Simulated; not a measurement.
Values are calculated unless marked as measured or tabulated.
Sc2+, 19 electrons, occupied as [Ar] 3d1. Code: a radial shooting solver on a logarithmic mesh with Libxc functionals. Model: scalar-relativistic Kohn-Sham, SOGGA, spin-polarised, spherical densities, point nucleus; open shells are filled with parallel spins first.

Unscreened Slater integrals over Kohn-Sham orbitals (eV). They are taken over the spin-up orbitals.

\begin{tabular}{lr}
integral & value \\ \hline
F0(3d,3d) & 16.089 \\
F2(3d,3d) & 7.3945 \\
F4(3d,3d) & 4.5910 \\
F0(3d,3p) & 18.193 \\
F2(3d,3p) & 8.4849 \\
G1(3d,3p) & 10.605 \\
G3(3d,3p) & 6.3434 \\
F0(3d,3s) & 18.756 \\
G2(3d,3s) & 7.9355 \\
F0(3d,2p) & 22.727 \\
F2(3d,2p) & 3.5139 \\
G1(3d,2p) & 2.3183 \\
G3(3d,2p) & 1.3089 \\
F0(3p,3p) & 21.137 \\
F2(3p,3p) & 10.611 \\
F0(3p,3s) & 21.925 \\
G1(3p,3s) & 14.567 \\
F0(3p,2p) & 28.792 \\
F2(3p,2p) & 5.4101 \\
G0(3p,2p) & 2.1280 \\
G2(3p,2p) & 2.1903 \\
F0(3s,3s) & 22.810 \\
F0(3s,2p) & 30.360 \\
G1(3s,2p) & 2.4177 \\
F0(2p,2p) & 80.857 \\
F2(2p,2p) & 37.838 \\
\end{tabular}

Derived for the open shells (J is the average intra-shell exchange parameter used in DFT+U). 3d: Racah B = F2/49 - 5 F4/441 = 0.09886 eV, C = 35 F4/441 = 0.3644 eV, C/B = 3.69, F4/F2 = 0.621, J = (F2 + F4)/14 = 0.8561 eV.

Timing: the run behind this took 0.12 s of wall time on one thread of Arm Neoverse V2. The host was shared with other jobs.
